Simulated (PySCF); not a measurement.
PySCF input file for CH3GeNO, SMILES O=C=[N][GeH3], B3LYP/def2-TZVPD. Geometry optimised at B3LYP-D3(BJ)/def2-SVP.

```python
import numpy as np
from pyscf import gto, scf, dft, lo
from pyscf.data import radii
from pyscf.prop.polarizability import rks as pol

mol = gto.M(
    atom='''
    Ge    0.02075555    1.11917762   -0.00000000
    N    -0.19118756   -0.69373710    0.00000001
    C    -0.03488117   -1.88164208   -0.00000000
    O     0.08432706   -3.05032040   -0.00000000
    H     1.52885111    1.42418396   -0.00000008
    H    -0.66002269    1.65535382   -1.26893349
    H    -0.66002255    1.65535382    1.26893354
    ''',
    basis='def2-TZVPD',
    charge=0,
    spin=0,
    symmetry=True,
    max_memory=1600,
    verbose=4,
)
mf = dft.RKS(mol, xc='b3lyp').density_fit(auxbasis='def2-universal-jkfit')
mf.grids.level = 3
mf.conv_tol = 1e-10
mf.max_cycle = 100
mf.kernel()
mf.analyze()

# [left out here: the lines that compute and print the populations, bond orders and multipoles]
```

Program output:

```
PySCF version 2.14.0

[INPUT] verbose = 4
[INPUT] num. atoms = 7
[INPUT] num. electrons = 56
[INPUT] charge = 0
[INPUT] spin (= nelec alpha-beta = 2S) = 0
[INPUT] symmetry True subgroup None
[INPUT] Mole.unit = angstrom
[INPUT] Symbol           X                Y                Z      unit          X                Y                Z       unit  Magmom
[INPUT]  1 Ge     0.020755550000   1.119177620000   0.000000000000 AA    0.039222305065   2.114939186543   0.000000000000 Bohr   0.0
[INPUT]  2 N     -0.191187560000  -0.693737100000   0.000000010000 AA   -0.361292126824  -1.310973121450   0.000000018897 Bohr   0.0
[INPUT]  3 C     -0.034881170000  -1.881642080000   0.000000000000 AA   -0.065915858204  -3.555788195657   0.000000000000 Bohr   0.0
[INPUT]  4 O      0.084327060000  -3.050320400000   0.000000000000 AA    0.159355048290  -5.764270148174   0.000000000000 Bohr   0.0
[INPUT]  5 H      1.528851110000   1.424183960000  -0.000000080000 AA    2.889109883137   2.691317635399  -0.000000151178 Bohr   0.0
[INPUT]  6 H     -0.660022690000   1.655353820000  -1.268933490000 AA   -1.247262120099   3.128165359053  -2.397936766389 Bohr   0.0
[INPUT]  7 H     -0.660022550000   1.655353820000   1.268933540000 AA   -1.247261855537   3.128165359053   2.397936860875 Bohr   0.0

nuclear repulsion = 226.8575314831
point group symmetry = Cs
symmetry origin: [3.37451083e-10 2.02470659e-09 1.34980438e-09]
symmetry axis x: [ 1.00000000e+00 -1.25532187e-09  2.78119879e-08]
symmetry axis y: [-1.25532188e-09 -1.00000000e+00  5.55917136e-10]
symmetry axis z: [-2.78119879e-08  5.55917187e-10  1.00000000e+00]
num. orbitals of irrep A' = 129
num. orbitals of irrep A" = 66
number of shells = 73
number of NR pGTOs = 298
number of NR cGTOs = 195
basis = def2-TZVPD
ecp = {}


[settings echo left out]
init E= -2246.88234389264
HOMO (A") = -0.326302760976661  LUMO (A') = -0.0344268540238225  gap/eV = 7.94235
cycle= 1 E= -2246.88881319182  delta_E= -0.00647  |g|= 1.03  |ddm|= 2.76
[...]
MO #148 (A' #98), energy= 2.93590388950778 occ= 0
MO #149 (A' #99), energy= 2.95612608807216 occ= 0
MO #150 (A" #51), energy= 2.96495504187271 occ= 0
MO #151 (A" #52), energy= 3.00683071967204 occ= 0
MO #152 (A' #100), energy= 3.02182315185243 occ= 0
MO #153 (A" #53), energy= 3.06491263606542 occ= 0
MO #154 (A' #101), energy= 3.08042796862892 occ= 0
MO #155 (A' #102), energy= 3.10414604752213 occ= 0
MO #156 (A" #54), energy= 3.3204418801542 occ= 0
MO #157 (A' #103), energy= 3.32695437204553 occ= 0
MO #158 (A' #104), energy= 3.33791169350155 occ= 0
MO #159 (A' #105), energy= 3.55197542097465 occ= 0
MO #160 (A' #106), energy= 3.71704284801071 occ= 0
MO #161 (A" #55), energy= 3.79954832309518 occ= 0
MO #162 (A' #107), energy= 3.81483545873162 occ= 0
MO #163 (A" #56), energy= 3.92457341191404 occ= 0
MO #164 (A' #108), energy= 3.9283605676408 occ= 0
MO #165 (A" #57), energy= 4.37599263085371 occ= 0
MO #166 (A' #109), energy= 4.38717263758168 occ= 0
MO #167 (A" #58), energy= 4.42081543456192 occ= 0
MO #168 (A' #110), energy= 4.42085500705861 occ= 0
MO #169 (A' #111), energy= 4.54846550478168 occ= 0
MO #170 (A" #59), energy= 4.70061948396954 occ= 0
MO #171 (A' #112), energy= 4.70653850683519 occ= 0
MO #172 (A' #113), energy= 4.84734903361997 occ= 0
MO #173 (A' #114), energy= 4.95459422769043 occ= 0
MO #174 (A" #60), energy= 5.0687792215398 occ= 0
MO #175 (A' #115), energy= 5.09988929488803 occ= 0
MO #176 (A" #61), energy= 5.13342231601821 occ= 0
MO #177 (A' #116), energy= 5.13344327890143 occ= 0
MO #178 (A" #62), energy= 5.46662349394183 occ= 0
MO #179 (A' #117), energy= 5.47777604941799 occ= 0
MO #180 (A' #118), energy= 5.61044642564543 occ= 0
MO #181 (A" #63), energy= 5.64760756015279 occ= 0
MO #182 (A' #119), energy= 5.64867978124304 occ= 0
MO #183 (A' #120), energy= 5.83874871342478 occ= 0
MO #184 (A' #121), energy= 6.33662358064805 occ= 0
MO #185 (A" #64), energy= 6.43496276294909 occ= 0
MO #186 (A' #122), energy= 6.43510909836441 occ= 0
MO #187 (A' #123), energy= 6.69028874509485 occ= 0
MO #188 (A" #65), energy= 6.69234203655503 occ= 0
MO #189 (A" #66), energy= 6.91714475138961 occ= 0
MO #190 (A' #124), energy= 6.92080610313834 occ= 0
MO #191 (A' #125), energy= 7.23704122226728 occ= 0
MO #192 (A' #126), energy= 7.41053031606427 occ= 0
MO #193 (A' #127), energy= 24.0540466724209 occ= 0
MO #194 (A' #128), energy= 33.0478065515123 occ= 0
MO #195 (A' #129), energy= 44.32259764615 occ= 0
 ** Mulliken pop on meta-lowdin orthogonal AOs  **
 ** Mulliken pop  **
pop of  0 Ge 1s           1.99998
pop of  0 Ge 2s           1.99968
pop of  0 Ge 3s           1.99894
pop of  0 Ge 4s           1.12270
pop of  0 Ge 5s           0.00472
pop of  0 Ge 6s           0.00124
pop of  0 Ge 7s           0.00047
pop of  0 Ge 2px          1.99995
pop of  0 Ge 2py          1.99995
pop of  0 Ge 2pz          1.99995
pop of  0 Ge 3px          1.99982
pop of  0 Ge 3py          1.99976
pop of  0 Ge 3pz          1.99982
pop of  0 Ge 4px          0.86012
pop of  0 Ge 4py          0.53477
pop of  0 Ge 4pz          0.86587
pop of  0 Ge 5px          0.00887
pop of  0 Ge 5py          0.00646
pop of  0 Ge 5pz          0.00894
pop of  0 Ge 6px          0.00016
pop of  0 Ge 6py          0.00039
pop of  0 Ge 6pz          0.00016
pop of  0 Ge 3dxy         1.99943
pop of  0 Ge 3dyz         1.99936
pop of  0 Ge 3dz^2        1.99914
pop of  0 Ge 3dxz         1.99922
pop of  0 Ge 3dx2-y2      1.99902
pop of  0 Ge 4dxy         0.00358
pop of  0 Ge 4dyz         0.00431
pop of  0 Ge 4dz^2        0.00279
pop of  0 Ge 4dxz         0.00215
pop of  0 Ge 4dx2-y2      0.00357
pop of  0 Ge 5dxy         0.00192
pop of  0 Ge 5dyz         0.00207
pop of  0 Ge 5dz^2        0.00072
pop of  0 Ge 5dxz         0.00053
pop of  0 Ge 5dx2-y2      0.00091
pop of  0 Ge 6dxy         0.00024
pop of  0 Ge 6dyz         0.00028
pop of  0 Ge 6dz^2        0.00038
pop of  0 Ge 6dxz         0.00027
pop of  0 Ge 6dx2-y2      0.00058
pop of  0 Ge 7dxy         0.00043
pop of  0 Ge 7dyz         0.00046
pop of  0 Ge 7dz^2        0.00020
pop of  0 Ge 7dxz         0.00005
pop of  0 Ge 7dx2-y2      0.00046
pop of  0 Ge 4f-3         0.00052
pop of  0 Ge 4f-2         0.00006
pop of  0 Ge 4f-1         0.00054
pop of  0 Ge 4f+0         0.00006
pop of  0 Ge 4f+1         0.00082
pop of  0 Ge 4f+2         0.00012
pop of  0 Ge 4f+3         0.00035
pop of  1 N 1s            1.99991
pop of  1 N 2s            1.27572
pop of  1 N 3s            0.00450
pop of  1 N 4s            0.00236
pop of  1 N 5s            0.00148
pop of  1 N 6s            0.00032
pop of  1 N 2px           1.46075
pop of  1 N 2py           1.24833
pop of  1 N 2pz           1.45949
pop of  1 N 3px           0.00581
pop of  1 N 3py           0.00246
pop of  1 N 3pz           0.00584
pop of  1 N 4px           0.00023
pop of  1 N 4py           0.00157
pop of  1 N 4pz           0.00018
pop of  1 N 3dxy          0.00073
pop of  1 N 3dyz          0.00039
pop of  1 N 3dz^2         0.00148
pop of  1 N 3dxz          0.00026
pop of  1 N 3dx2-y2       0.00390
pop of  1 N 4dxy          0.00089
pop of  1 N 4dyz          0.00083
pop of  1 N 4dz^2         0.00022
pop of  1 N 4dxz          0.00006
pop of  1 N 4dx2-y2       0.00052
pop of  1 N 5dxy          0.00087
pop of  1 N 5dyz          0.00080
pop of  1 N 5dz^2         0.00041
pop of  1 N 5dxz          0.00007
pop of  1 N 5dx2-y2       0.00117
pop of  1 N 4f-3          0.00095
pop of  1 N 4f-2          0.00001
pop of  1 N 4f-1          0.00060
pop of  1 N 4f+0          0.00028
pop of  1 N 4f+1          0.00005
pop of  1 N 4f+2          0.00044
pop of  1 N 4f+3          0.00074
pop of  2 C 1s            1.99989
pop of  2 C 2s            0.79678
pop of  2 C 3s            0.01254
pop of  2 C 4s            0.00202
pop of  2 C 5s            0.00054
pop of  2 C 6s            0.00004
pop of  2 C 2px           0.86109
pop of  2 C 2py           0.92349
pop of  2 C 2pz           0.86543
pop of  2 C 3px           0.00425
pop of  2 C 3py           0.01382
pop of  2 C 3pz           0.00399
pop of  2 C 4px           0.00034
pop of  2 C 4py           0.00207
pop of  2 C 4pz           0.00034
pop of  2 C 3dxy          0.00727
pop of  2 C 3dyz          0.00769
pop of  2 C 3dz^2         0.00062
pop of  2 C 3dxz          0.00008
pop of  2 C 3dx2-y2       0.00213
pop of  2 C 4dxy          0.00044
pop of  2 C 4dyz          0.00046
pop of  2 C 4dz^2         0.00003
pop of  2 C 4dxz          0.00000
pop of  2 C 4dx2-y2       0.00011
pop of  2 C 5dxy          0.00150
pop of  2 C 5dyz          0.00160
pop of  2 C 5dz^2         0.00017
pop of  2 C 5dxz          0.00001
pop of  2 C 5dx2-y2       0.00049
pop of  2 C 4f-3          0.00273
pop of  2 C 4f-2          0.00004
pop of  2 C 4f-1          0.00174
pop of  2 C 4f+0          0.00048
pop of  2 C 4f+1          0.00010
pop of  2 C 4f+2          0.00077
pop of  2 C 4f+3          0.00140
pop of  3 O 1s            1.99994
pop of  3 O 2s            1.66169
pop of  3 O 3s            0.01021
pop of  3 O 4s            0.00072
pop of  3 O 5s            0.00055
pop of  3 O 6s            0.00022
pop of  3 O 2px           1.59329
pop of  3 O 2py           1.47840
pop of  3 O 2pz           1.60061
pop of  3 O 3px           0.00305
pop of  3 O 3py           0.00153
pop of  3 O 3pz           0.00310
pop of  3 O 4px           0.00063
pop of  3 O 4py           0.00120
pop of  3 O 4pz           0.00063
pop of  3 O 5px           0.00032
pop of  3 O 5py           0.00024
pop of  3 O 5pz           0.00034
pop of  3 O 3dxy          0.00356
pop of  3 O 3dyz          0.00328
pop of  3 O 3dz^2         0.00298
pop of  3 O 3dxz          0.00003
pop of  3 O 3dx2-y2       0.00868
pop of  3 O 4dxy          0.00011
pop of  3 O 4dyz          0.00005
pop of  3 O 4dz^2         0.00051
pop of  3 O 4dxz          0.00000
pop of  3 O 4dx2-y2       0.00146
pop of  3 O 5dxy          0.00076
pop of  3 O 5dyz          0.00077
pop of  3 O 5dz^2         0.00011
pop of  3 O 5dxz          0.00001
pop of  3 O 5dx2-y2       0.00033
pop of  3 O 4f-3          0.00054
pop of  3 O 4f-2          0.00001
pop of  3 O 4f-1          0.00034
pop of  3 O 4f+0          0.00009
pop of  3 O 4f+1          0.00002
pop of  3 O 4f+2          0.00015
pop of  3 O 4f+3          0.00026
pop of  4 H 1s            1.05217
pop of  4 H 2s            0.00366
pop of  4 H 3s            0.00062
pop of  4 H 2px           0.00234
pop of  4 H 2py           0.00052
pop of  4 H 2pz           0.00030
pop of  4 H 3px           0.00036
pop of  4 H 3py           0.00076
pop of  4 H 3pz           0.00090
pop of  5 H 1s            1.05008
pop of  5 H 2s            0.00371
pop of  5 H 3s            0.00058
pop of  5 H 2px           0.00076
pop of  5 H 2py           0.00063
pop of  5 H 2pz           0.00179
pop of  5 H 3px           0.00076
pop of  5 H 3py           0.00086
pop of  5 H 3pz           0.00049
pop of  6 H 1s            1.05008
pop of  6 H 2s            0.00371
pop of  6 H 3s            0.00058
pop of  6 H 2px           0.00076
pop of  6 H 2py           0.00063
pop of  6 H 2pz           0.00179
pop of  6 H 3px           0.00076
pop of  6 H 3py           0.00086
pop of  6 H 3pz           0.00049
 [note: PySCF takes these on meta-Lowdin orbitals]
 ** Mulliken atomic charges  **
charge of    0Ge =      0.56278
charge of    1N =     -0.48462
charge of    2C =      0.48351
charge of    3O =     -0.38071
charge of    4H =     -0.06164
charge of    5H =     -0.05966
charge of    6H =     -0.05966
Dipole moment(X, Y, Z, Debye):  0.13171,  3.26104, -0.00000
Mulliken charges [ 0.1583 -0.2447  0.53   -0.3994 -0.0078 -0.0182 -0.0182] spin [0. 0. 0. 0. 0. 0. 0.]
lowdin charges [ 0.7665 -0.1173 -0.4383  0.1208 -0.1096 -0.1111 -0.1111] spin [0. 0. 0. 0. 0. 0. 0.]
meta_lowdin charges [ 0.5628 -0.4846  0.4835 -0.3807 -0.0616 -0.0597 -0.0597] spin [0. 0. 0. 0. 0. 0. 0.]
IAO charges [ 0.6869 -0.5509  0.5256 -0.3968 -0.0896 -0.0876 -0.0876] spin [0. 0. 0. 0. 0. 0. 0.]
bond order Ge1-N2: Mayer 1.102, Wiberg (Lowdin) 1.271
bond order Ge1-C3: Mayer -0.109, Wiberg (Lowdin) 0.319
bond order N2-C3: Mayer 1.936, Wiberg (Lowdin) 2.625
bond order N2-O4: Mayer 0.322, Wiberg (Lowdin) 0.582
bond order C3-O4: Mayer 1.697, Wiberg (Lowdin) 3.007
bond order Ge1-H5: Mayer 0.921, Wiberg (Lowdin) 0.907
bond order N2-H5: Mayer 0.013, Wiberg (Lowdin) 0.150
bond order Ge1-H6: Mayer 0.929, Wiberg (Lowdin) 0.910
bond order N2-H6: Mayer 0.008, Wiberg (Lowdin) 0.153
bond order H5-H6: Mayer 0.016, Wiberg (Lowdin) 0.125
bond order Ge1-H7: Mayer 0.929, Wiberg (Lowdin) 0.910
bond order N2-H7: Mayer 0.008, Wiberg (Lowdin) 0.153
bond order H5-H7: Mayer 0.016, Wiberg (Lowdin) 0.125
bond order H6-H7: Mayer 0.016, Wiberg (Lowdin) 0.126
dipole / D [ 0.1317  3.261  -0.    ] traceless quadrupole (Buckingham) / D A [[ 3.7381  0.5238  0.    ]
 [ 0.5238 -7.6546 -0.    ]
 [ 0.     -0.      3.9165]]
ESP charges [ 0.3477 -0.4282  0.5737 -0.4013 -0.0315 -0.0302 -0.0302]
Isotropic polarizability 53.5244763276
Polarizability anisotropy 31.2651473233
```

Self-consistency was reached.

Cost: about 50 core-seconds (a rough figure).
